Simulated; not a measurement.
The numbers below are computed, except where a source is named.
All-electron atom: Th3+ in [Rn] 5f1. Level of theory: scalar-relativistic Kohn-Sham, exchange-only B88, spin-polarised, spherical densities, point nucleus; open shells are filled with parallel spins first (spin-orbit coupling, left out, can overturn this in heavy ions) (a radial shooting solver on a logarithmic mesh with Libxc functionals).

Radial electron density D(r) = 4 pi r^2 rho(r):

```
   r/bohr * D(r) (the largest magnitude, 174, reaches the edge; | marks zero)
 0.003018 |                      *
  0.00409 |                             *
 0.005543 |                                   *
 0.007573 |                                       *
  0.01026 |                                       *
  0.01391 |                                     *
    0.019 |                                   *
  0.02575 |                                         *
   0.0349 |                                                   *
  0.04768 |                                                      *
  0.06462 |                                              *
  0.08758 |                                            *
   0.1196 |                                                    *
   0.1622 |                                          *
   0.2198 |                               *
   0.3002 |                                     *
   0.4069 |                          *
   0.5514 |             *
   0.7474 |          *
    1.021 |     *
    1.384 |  *
    1.875 | *
    2.562 |*
    3.472 *
    4.706 *
    6.429 *
```

D(r) has 4 maxima, at r = 0.00896, 0.0437, 0.122, 0.303 bohr, and minima at 0.0178, 0.0771, 0.216 bohr, inside which lie 1.84, 10.85, 30.11 electrons.

Run time: the run behind this took 0.48 s on one thread (processor not recorded).
